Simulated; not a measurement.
Results of a calculation; reference values are marked as such.
All-electron atom: the astatine ion At+ in [Xe] 4f14 5d10 6p4 6d2 (not the ground configuration). Level of theory: scalar-relativistic Kohn-Sham, BLYP, spin-polarised, spherical densities, finite nucleus; open shells are filled with parallel spins first (spin-orbit coupling, left out, can overturn this in heavy ions); Fermi nuclear charge, rms radius 5.5391 fm (a radial shooting solver on a logarithmic mesh with Libxc functionals).

X-ray form factor f0, the Fourier transform of the density (f0(0) = 84):

| sin(theta)/lambda (1/angstrom) | f0 (electrons) |
|---|---|
| 0.05 | 82.575 |
| 0.1 | 79.182 |
| 0.15 | 75.189 |
| 0.2 | 71.236 |
| 0.25 | 67.456 |
| 0.3 | 63.848 |
| 0.4 | 57.111 |
| 0.5 | 51.095 |
| 0.6 | 45.925 |
| 0.8 | 37.886 |
| 1 | 31.825 |
| 1.25 | 25.793 |
| 1.5 | 21.205 |
| 2 | 15.836 |

Timing: the run behind this took 0.45 s (wall time) on one thread (processor not recorded).
